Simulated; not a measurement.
Two structures of CH$_{5}$GaOS, closed shell, reached by relaxing down either side of one saddle point (PBE0-D4/def2-TZVP). Energies are electronic, without zero-point energy. Program: an electronic-structure code. Basis: def2-TZVPP and def2-QZVPP. Cores are frozen in the correlated methods. Filled d shells of the heavier atoms are correlated. The def2 sets are not built for correlating such inner shells, so the correlated values are less sure here. Extrapolation: Hartree–Fock as exp(−7.88 √X), correlation as X^−2.97. First:

Ga1  (-0.278, -0.065, -0.331)
O2  (0.102, 1.054, -1.678)
S3  (-2.003, -1.335, -0.818)
H4  (-2.150, -0.766, -2.027)
C5  (0.722, -0.126, 1.347)
H6  (0.850, 1.631, -1.511)
H7  (1.787, -0.257, 1.148)
H8  (0.592, 0.811, 1.893)
H9  (0.377, -0.947, 1.976)
(Å)

Second:

```xyz
9
angstrom
Ga -0.6022 -0.6632 0.0622
O -0.3422 0.9808 -1.4358
S -2.0647 -1.5791 -1.0398
H -1.0194 0.5162 -1.9672
C 0.7059 -0.1579 1.4001
H 0.4440 1.0724 -1.9849
H 1.7123 -0.2216 0.9823
H 0.5241 0.8699 1.7176
H 0.6421 -0.8175 2.2655
```

Task: Which bonds change from the first to the second?

Result: CH₅GaOS ([CH3][Ga]([OH])[SH]) → CH₃GaS ([CH3][Ga][S]) + H₂O (still joined by a long Ga–O bond); bonds formed: O2–H4; bonds broken: S3–H4; bonds weakened to dative contacts: Ga1–O2.

Task: Give the saddle point's structure and its height above each. (To be estimated.)

Result: Computed: 1.247 eV above the first and 0.478 eV above the second (CCSD(T) at an estimated basis limit (MP2 extrapolated from triple and quadruple zeta, plus CCSD(T) − MP2 in triple zeta)).
Ga1  (-0.455, -0.381, -0.047)
O2  (-0.399, 0.946, -1.490)
S3  (-1.963, -1.286, -1.225)
H4  (-1.242, 0.069, -1.855)
C5  (0.747, -0.146, 1.455)
H6  (0.367, 1.077, -2.059)
H7  (1.782, -0.231, 1.118)
H8  (0.603, 0.848, 1.881)
H9  (0.560, -0.897, 2.222)
(Å)

No T1 diagnostic of these runs exceeds 0.015.

Labels in which every atom is bracketed show which atoms are joined, not bond orders.

For scale, one of the runs: CCSD(T)/def2-TZVPP, 222 basis functions, launched by `dft run in.yaml --threads 4 --pin off --events-out ev --progress --plain --max-ram 9574MiB`. The run took 3.6 min on 4 CPU threads of an AMD EPYC (shared host), with 3.4 GiB of host memory at its peak.
